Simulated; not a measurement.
A structure relaxed at PBE-D4/def2-SVP, charge 0, sextet:

```xyz
17

Mn   -1.319   -0.190   -0.777
N     0.788   -0.341   -1.041
C     1.446   -0.927   -2.188
C     1.445   -0.104    0.062
C     0.701    0.409    1.201
N    -0.603    0.367    1.149
C    -1.409    0.932    2.209
H     0.923   -1.873   -2.442
H     2.525   -1.127   -2.013
H     1.332   -0.255   -3.064
H     2.536   -0.282    0.146
H     1.241    0.824    2.076
H    -0.800    1.373    3.028
H    -2.067    1.710    1.767
H    -2.077    0.149    2.624
Br   -1.964   -2.353   -1.508
Br   -2.700    1.686   -1.230
```

(1) Give its formula, name or SMILES and point group.

(2) Summarise the bond lengths by kind (pairs closer than 1.2 times the sum of covalent radii, bridged metal pairs left out).

Answers

(1) Mn(dadMe)Br2 (C₄H₈Br₂MnN₂). Point group C2 (tolerance 0.1 Å).

(2) 4 × C–N 1.31 to 1.45 Å; 2 × Mn–N 2.13 Å; 2 × Br–Mn 2.37 Å; 1 × C–C 1.45 Å; 8 × C–H 1.11 Å. The metal has 4 neighbours: N 2.13 Å, N 2.13 Å, Br 2.37 Å, Br 2.37 Å.

Timing: the PBE-D4/def2-SVP relaxation behind this (17 atoms in its input) took 80 s of wall time on 4 threads of Arm Neoverse V2. The command was `dft run in.yaml --threads 4 --pin off --events-out ev --progress --plain --max-ram 9574MiB`. The host was shared, and the program was a development build.
